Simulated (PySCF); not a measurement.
## Finite-field polarisability of Mo⁺ (molybdenum, charge +1)

[Kr] 4d5, high-spin 6S determinant. All numbers are calculated (PySCF 2.14, scalar relativity by spin-free X2C-1e, in x2c-TZVPPall with one added diffuse shell each of s, p, d, f type (9s7p7d3f1g, 95 functions)). Frozen: [Kr]. Energy changes in a uniform field (μhartree):

```tsv
axis	F (au)	HF	MP2	CCSD	CCSD(T)
x	0.0033	-98.150	-102.090	-103.076	-103.802
x	0.0066	-393.145	-408.984	-412.963	-415.888
```

Problem. Derive α along x at CCSD(T) from the two fields.

Solution. With ΔE = −αF²/2 − γF⁴/24, α = −(16 ΔE(F) − ΔE(2F))/(6F²) = 19.05 bohr³.

Problem. And the mean polarisability at each level?

Solution. HF 18.02, MP2 18.74, CCSD 18.92, CCSD(T) 19.05 bohr³.
